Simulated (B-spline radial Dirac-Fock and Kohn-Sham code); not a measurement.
## Binding energies of Th⁸⁺ at several levels of theory

System: thorium as Th⁸⁺, configuration [Xe] 4f14 5d10 6s2 6p2.

The density-functional columns are spherical, spin-unpolarised Dirac-Kohn-Sham results without Breit or QED terms: −ε is minus the orbital energy of the initial state and ΔSCF the difference of two total energies. The reference in the last column comes from Dirac-Fock ΔSCF + Breit + QED. All numbers are from a B-spline atomic structure program, in eV; a selection of levels is shown. The Kohn-Sham columns are given as differences from the reference. For the 1s level of heavy atoms much of the gap between ΔSCF and the reference is the Breit and QED part, -681.2 eV here; for other levels the error of the functional can be larger.

```tsv
level	LDA −ε − DF	LDA ΔSCF − DF	Dirac-Fock
K (1s)	-71.8	+675.2	109752.3
L1 (2s)	-187.9	-41.4	20586.7
L2 (2p1/2)	-118.2	+72.2	19801.7
L3 (2p3/2)	-154.6	-4.0	16409.0
M1 (3s)	-116.4	-69.0	5299.7
M2 (3p1/2)	-92.7	-41.5	4945.9
M3 (3p3/2)	-93.8	-49.1	4161.8
M4 (3d3/2)	-69.4	-16.2	3601.3
M5 (3d5/2)	-72.1	-21.1	3442.7
N1 (4s)	-70.3	-46.7	1443.7
N2 (4p1/2)	-60.0	-36.3	1284.9
N3 (4p3/2)	-58.8	-36.8	1081.0
N4 (4d3/2)	-44.3	-22.3	826.3
N5 (4d5/2)	-44.1	-22.6	788.6
N6 (4f5/2)	-23.1	-1.1	452.2
N7 (4f7/2)	-23.4	-1.6	442.9
O1 (5s)	-27.8	-14.2	403.7
O2 (5p1/2)	-21.8	-8.6	340.7
O3 (5p3/2)	-22.3	-10.0	294.1
O4 (5d3/2)	-10.7	+0.6	198.2
O5 (5d5/2)	-10.8	+0.3	191.3
P1 (6s)	-5.0	+2.7	137.5
P2,3 (6p)	-5.0	+1.7	111.8
```

Values without a named source are computed, but for edge energies of neutral atoms, which are taken from tables.
